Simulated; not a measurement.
Values are calculated unless marked as measured or tabulated.
Md+, configuration [Rn] 5f13 7s1. Code: a radial shooting solver on a logarithmic mesh with Libxc functionals. Model: Dirac Kohn-Sham, BLYP, spin-unpolarised, spherical densities, finite nucleus; open shells fill j = l - 1/2 first; Fermi nuclear charge, rms radius 5.89 fm.

Unscreened Slater integrals over Kohn-Sham orbitals (cm^-1). Large and small components are both included. Empty in this configuration: 6d3/2.

F0(7s1/2,7s1/2): 57338
F0(7s1/2,5f7/2): 72668
G3(7s1/2,5f7/2): 4078.8
F0(7s1/2,5f5/2): 72909
G3(7s1/2,5f5/2): 3700.9
F0(7s1/2,6p3/2): 69970
G1(7s1/2,6p3/2): 9528.0
F0(7s1/2,6d3/2): 61329
G2(7s1/2,6d3/2): 25944
F0(5f7/2,5f7/2): 181520
F2(5f7/2,5f7/2): 88230
F4(5f7/2,5f7/2): 57167
F6(5f7/2,5f7/2): 41843
F0(5f7/2,5f5/2): 185050
F2(5f7/2,5f5/2): 90168
F4(5f7/2,5f5/2): 58500
G2(5f7/2,5f5/2): 90001
G4(5f7/2,5f5/2): 58414
G6(5f7/2,5f5/2): 42789
F0(5f7/2,6p3/2): 136190
F2(5f7/2,6p3/2): 56631
G2(5f7/2,6p3/2): 35577
G4(5f7/2,6p3/2): 26123
F0(5f7/2,6d3/2): 88312
F2(5f7/2,6d3/2): 24411
G3(5f7/2,6d3/2): 10116
G5(5f7/2,6d3/2): 7433.7
F0(5f5/2,5f5/2): 188770
F2(5f5/2,5f5/2): 92306
F4(5f5/2,5f5/2): 59992
F0(5f5/2,6p3/2): 137610
F2(5f5/2,6p3/2): 56003
G2(5f5/2,6p3/2): 33657
G4(5f5/2,6p3/2): 24954
F0(5f5/2,6d3/2): 88731
F2(5f5/2,6d3/2): 23554
G1(5f5/2,6d3/2): 12742
G3(5f5/2,6d3/2): 9177.8
F0(6p3/2,6p3/2): 118410
F2(6p3/2,6p3/2): 64216
F0(6p3/2,6d3/2): 83617
F2(6p3/2,6d3/2): 36754
G1(6p3/2,6d3/2): 40490
G3(6p3/2,6d3/2): 24725
F0(6d3/2,6d3/2): 68246
F2(6d3/2,6d3/2): 34205

The run behind this took 0.16 s (wall time) on one thread (processor not recorded).
